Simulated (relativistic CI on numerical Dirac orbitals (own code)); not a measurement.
**Md⁴⁹⁺: q coefficients and field-shift factors**

These numbers are calculated, not measured: Dirac-Coulomb-Breit CI, orbitals from a KLI potential per configuration, derivatives by finite differences, unscaled Slater integrals, QED left out (own radial code, finite nucleus).

Configuration list (outside the closed core [Kr] 4d10): 4f6, 4f5 5s, 4f4 5s2. Levels of other configurations are missing.

With x = (α/α₀)² − 1 an excitation energy changes as ω = ω₀ + qx; K = 2q/ω₀ is the relative enhancement. Terms are leading LS components, so labels can repeat. The field-shift factor is F = δν/δ⟨r²⟩ for the transition from the lowest level.

Lowest level 4f6 3P_0.

| Level | ω₀ (cm⁻¹) | q (cm⁻¹) | K | F (GHz/fm²) |
| --- | --- | --- | --- | --- |
| 4f6 5D_1 | 149429 | 179100 | 2.4 | 31.4 |
| 4f6 7F_2 | 216848 | 205100 | 1.89 | 37.7 |
| 4f6 3H_6 | 221250 | 170000 | 1.54 | 33.2 |
| 4f6 7F_3 | 245580 | 200500 | 1.63 | 38.2 |
| 4f6 5G_4 | 265648 | 202100 | 1.52 | 39.3 |
| 4f6 3H_5 | 269924 | 197500 | 1.46 | 38.8 |
| 4f6 7F_0 | 325837 | 354300 | 2.17 | 63.2 |
| 4f6 7F_2 | 342310 | 324500 | 1.9 | 59.5 |
| 4f6 5G_6 | 363210 | 351500 | 1.94 | 64.6 |
| 4f6 7F_3 | 370315 | 351500 | 1.9 | 64.5 |
| 4f6 7F_1 | 386458 | 370000 | 1.91 | 67.8 |
| 4f6 7F_4 | 390663 | 357100 | 1.83 | 66.2 |
| 4f6 5L_7 | 391276 | 343000 | 1.75 | 64.5 |
| 4f6 7F_5 | 397487 | 354900 | 1.79 | 66.2 |
| 4f6 3M_10 | 410099 | 334700 | 1.63 | 64.5 |
| 4f6 3H_5 | 413167 | 343700 | 1.66 | 65.3 |
| 4f6 5D_2 | 416467 | 360100 | 1.73 | 67.5 |
| 4f6 3K_8 | 419821 | 343800 | 1.64 | 65.9 |
| 4f6 3F_3 | 429562 | 356900 | 1.66 | 67.6 |
| 4f6 5H_4 | 431557 | 356600 | 1.65 | 67.8 |
| 4f6 5G_2 | 436966 | 355900 | 1.63 | 67.7 |
| 4f6 3M_9 | 440034 | 347200 | 1.58 | 67.2 |
| 4f6 3H_6 | 442842 | 358800 | 1.62 | 68.7 |

At this charge energies of transitions that change n are usually good to better than 1 %, and those within a shell (Δn = 0) to a few per cent.
